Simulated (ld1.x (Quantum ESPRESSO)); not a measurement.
Transferability test, RRKJ potential for Cm

```json
{"Element": "curium (Cm)", "Generator": "ld1.x (Quantum ESPRESSO) 7.5", "Type": "norm-conserving RRKJ (Kleinman–Bylander form)", "Functional": "PBEsol", "Relativity": "scalar-relativistic", "Frozen core": "[Xe] 4f14 5d10", "Valence charge": "18", "Reference configuration": "5f7 6s2 6p6 6d1 7s2 7p0", "Partial waves": "6p (bound): rc 2.85 bohr; 6d (bound): rc 4.10 bohr; 5f (bound): rc 1.40 bohr; 6s (bound): rc 1.50 bohr", "Local potential": "the s channel", "Core correction": "Bessel-smoothed model core, default radius (core density twice the valence density)", "rho0": "0.005"}
```

Occupied shells without a wave of their own: 7s. They enter only through the test configuration that unscreens the potential, and ld1.x also counts them in the model core charge.

Energies are relative to the spin-unpolarised reference configuration 5f7 6s2 6p6 6d1 7s2 7p0; without spin polarisation the order of configurations can differ from experiment.

ld1.x takes every shell without a wave as core, so the model core holds the 7s electrons as well and exchange and correlation see them twice. This cancels in the reference configuration, but the file is broken for other ones, and its errors say nothing about a proper core correction.

| valence configuration | charge | ΔE all-electron (eV) | error AE − PS (meV) |
| --- | --- | --- | --- |
| 5f7 6s2 6p6 6d1 7s1 7p0 | +1 | 7.178 | -250 |
| 5f7 6s2 6p6 6d1 7s0 7p0 | +2 | 19.984 | -905 |
| 5f7 6s2 6p6 6d0 7s0 7p0 | +3 | 38.690 | -1345 |
| 5f6 6s2 6p6 6d1 7s2 7p0 | +1 | 12.581 | +2.0 |
| 5f8 6s2 6p6 6d0 7s2 7p0 | 0 | -3.436 | -130 |
| 5f8 6s2 6p6 6d1 7s0 7p0 | +1 | 5.587 | -526 |
| 5f6 6s2 6p6 6d2 7s1 7p0 | +1 | 13.990 | -370 |

Cost: the run behind this took 2.2 s of wall time on one thread (processor not recorded).
